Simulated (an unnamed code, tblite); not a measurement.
Cost and result up the ladder for mu-SMe-B2H5 (CH8B2S) (12 atoms). Charge 0, multiplicity 1. Geometry: B3LYP-D4/def2-SVP.

```tsv
atom	x (Å)	y (Å)	z (Å)
B1	0.092	-1.404	-0.114
S2	-1.115	0.095	-0.114
C3	-0.255	1.348	-1.136
B4	0.048	-0.130	1.403
H5	0.790	-1.171	1.005
H6	0.930	-1.317	-0.974
H7	-0.494	-2.434	0.085
H8	-0.553	1.198	-2.182
H9	0.830	1.239	-1.032
H10	-0.572	2.342	-0.796
H11	-0.560	-0.521	2.363
H12	0.858	0.756	1.494
```

The unnamed code on 4 threads of Intel Xeon on a shared host; xTB runs through tblite. Times are rough, summed over both states, and most runs start from the orbitals of an earlier one. PBE0-D4/def2-TZVP serves as the yardstick here, not as an exact answer. The other state is a triplet.

The xTB rows come from tblite.

xTB has no spin-polarisation term.

```tsv
level	functions	wall time	vertical triplet (eV)	difference from PBE0-D4/def2-TZVP (eV)
GFN2-xTB	29	-	6.19	-0.68
GFN1-xTB	37	-	6.77	-0.10
PBE-D4/def2-TZVP (with forces)	178	5.7 s	6.61	-0.26
r2SCAN-D4/def2-TZVP	178	10 s	6.74	-0.13
PBE0-D4/def2-TZVP	178	12 s	6.87	0.00
```
